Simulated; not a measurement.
`C[C]([GeH3])=[Se]` + `BO[SiH2]S` → `BO[SiH2][GeH3]` + `CC(S)=[Se]`  (redistribution)

Calculated with an electronic-structure code (gas phase, PBE0-D4/def2-TZVP geometries, no zero-point term in ΔE). CCSD(T)/CBS is the MP2 limit (def2-TZVPP, def2-QZVPP) plus CCSD(T) − MP2 in def2-TZVPP, frozen cores. Functionals use def2-TZVPP. For Ge, Se outer-core shells are correlated without core-valence functions, which leaves a few kJ/mol of doubt a bond. Scalar relativity is left out up to krypton. One conformer a species, not always the lowest.

`C[C]([GeH3])=[Se]`:

```xyz
10

C    -1.441   -0.087    0.250
C    -0.255    0.597   -0.329
Ge    1.492   -0.261   -0.046
Se   -0.362    2.106   -1.229
H    -2.367    0.453    0.050
H    -1.316   -0.204    1.333
H    -1.521   -1.105   -0.153
H     2.593    0.570   -0.706
H     1.442   -1.681   -0.642
H     1.735   -0.388    1.471
```

`BO[SiH2]S`:

Z-matrix (Å, degrees):
```
Si
O 1 1.655
S 1 2.122 2 112.0
H 1 1.478 2 105.8 3 120.8
H 1 1.481 2 110.3 3 -117.0
B 2 1.349 1 131.3 3 98.3
H 3 1.344 1 94.4 2 70.8
H 6 1.203 2 120.0 1 2.8
H 6 1.198 2 118.0 1 -177.7
```

`BO[SiH2][GeH3]`:

Z-matrix (Å, degrees):
```
Si
O 1 1.664
Ge 1 2.384 2 112.6
H 1 1.485 2 107.1 3 121.7
H 1 1.485 2 107.1 3 -121.7
B 2 1.345 1 132.5 3 0.1
H 3 1.537 1 111.7 2 -61.2
H 3 1.537 1 111.6 2 60.9
H 3 1.540 1 108.0 2 179.8
H 6 1.198 2 118.2 1 180.0
H 6 1.205 2 120.1 1 -0.0
```

`CC(S)=[Se]`:

```xyz
8

C    -0.352   -0.768   -0.027
C     0.323    0.475   -0.504
S     0.658    1.698    0.663
Se    0.792    0.755   -2.192
H     0.251   -1.255    0.746
H    -0.502   -1.459   -0.854
H    -1.321   -0.525    0.420
H     0.152    1.079    1.749
```

```tsv
level	ΔE (kcal/mol)
ωB97X-V	12.0
MP2/def2-QZVPP	13.9
```

(1) What does CCSD(T)/CBS give? (Best estimate.)

Largest T1 diagnostic among the species: 0.016.

## Answers

(1) The program gave: +13.2 kcal/mol. The listed levels differ from it by -1.2, 0.7 kcal/mol.

In def2-TZVPP, CCSD(T) changes the Hartree–Fock value by −2.2 kcal/mol (the triples alone add −0.6 kcal/mol) and MP2 changes it by −1.6 kcal/mol. From PBE to PBE0 (25 % exact exchange), in def2-TZVPP and without D4, ΔE moves by +1.9 kcal/mol.

CCSD(T)/CBS has its own doubt, a few kJ/mol and more with outer-core shells, so smaller differences from it don't rank the levels.

Wall-clock times of runs on species here (8 to 11 atoms): PBE0-D4/def2-TZVPP single point (4 runs), 2.5 to 6.5 s each on 2 to 4 threads; MP2/def2-QZVPP single point (4 runs), 6.5 to 26 s each on 2 to 4 threads, plus one NVIDIA H100 GPU for one of the runs; PBE0-D4/def2-TZVP relaxation (4 runs), 20 to 58 s each on 2 to 4 threads, plus one NVIDIA H100 GPU for one of the runs; PBE0-D4/def2-TZVP vibrational analysis (2 runs), 91 s to 2.5 min each on 2 threads, plus one NVIDIA H100 GPU for one of the runs. They ran on various AMD EPYC, Arm Neoverse and Intel Xeon processors. The hosts and some GPUs were shared, so the times are rough. The program was a development build.
